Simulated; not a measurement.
Mt I, 109 electrons, occupied as [Rn] 5f14 6d7 7s2 (a chosen configuration; the ground configuration is not known). Calculated with a radial shooting solver on a logarithmic mesh with Libxc functionals: scalar-relativistic Kohn-Sham, LB94 model potential, spin-unpolarised, spherical densities, finite nucleus; Fermi nuclear charge, rms radius 6.02 fm (estimated from 0.836 A^(1/3) + 0.57 fm).

Normalised radial functions P(r) = r R(r), r in bohr:

```
   r/bohr * 6p (the largest magnitude, 1, reaches the edge; | marks zero)
 0.001004                             *
 0.001371                             *
 0.001873                             *
 0.002559                             |*
 0.003496                             |*
 0.004776                             |*
 0.006524                             | *
 0.008913                             |  *
  0.01218                             |   *
  0.01664                             |    *
  0.02273                             |     *
  0.03105                             |    *
  0.04242                             | *
  0.05795                         *   |
  0.07917                     *       |
   0.1082                       *     |
   0.1478                             |   *
   0.2019                             |          *
   0.2758                             |   *
   0.3767                 *           |
   0.5147               *             |
   0.7031                             |      *
   0.9606                             |                         *
    1.312                             |                          *
    1.793                             |              *
    2.449                             |    *
    3.346                             |*
    4.571                             *
    6.245                             *
    8.532                             *
```

6p: eigenvalue -56.679 eV, 4 radial nodes at r = 0.0470, 0.133, 0.299, 0.646 bohr, <r> = 1.25 bohr, 90 % of the charge inside 1.79 bohr.

Run time: the calculation behind this needed 2.3 s of wall time on one thread (processor not recorded).
